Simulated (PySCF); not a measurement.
Ligands exchanged one at a time, Ge F-OCH3. Isolated molecules, 0 K electronic values unless said otherwise. One relaxed conformer stands for each flexible species; it need not be the lowest. Strings in code marks are SMILES.

Computed with B3LYP-D3(BJ)/def2-TZVP // B3LYP-D3(BJ)/def2-SVP in PySCF. B3LYP has the VWN-RPA correlation part, as in Gaussian. Excitations are Tamm–Dancoff values on a coarser integration grid. The basis has no diffuse functions, so Rydberg states are missing or too high.

```json
[
 {"species": "0 of 4 F replaced by OCH3", "HOMO (eV)": "-12.35", "S1 oscillator strength": "0.000", "brightest of the four lowest singlets (TDA) (eV)": "9.17"},
 {"species": "1 of 4 F replaced by OCH3 (`C[O][Ge]([F])([F])[F]`)", "HOMO (eV)": "-9.13", "S1 oscillator strength": "0.006", "brightest of the four lowest singlets (TDA) (eV)": "7.14"},
 {"species": "3 of 4 F replaced by OCH3 (`C[O][Ge]([F])([O]C)[O]C`)", "HOMO (eV)": "-8.17", "S1 oscillator strength": "0.007", "brightest of the four lowest singlets (TDA) (eV)": "7.35"},
 {"species": "4 of 4 F replaced by OCH3 (`[O](C)[Ge]([O]C)([O]C)[O]C`)", "HOMO (eV)": "-7.81", "S1 oscillator strength": "0.014", "brightest of the four lowest singlets (TDA) (eV)": "–"}
]
```
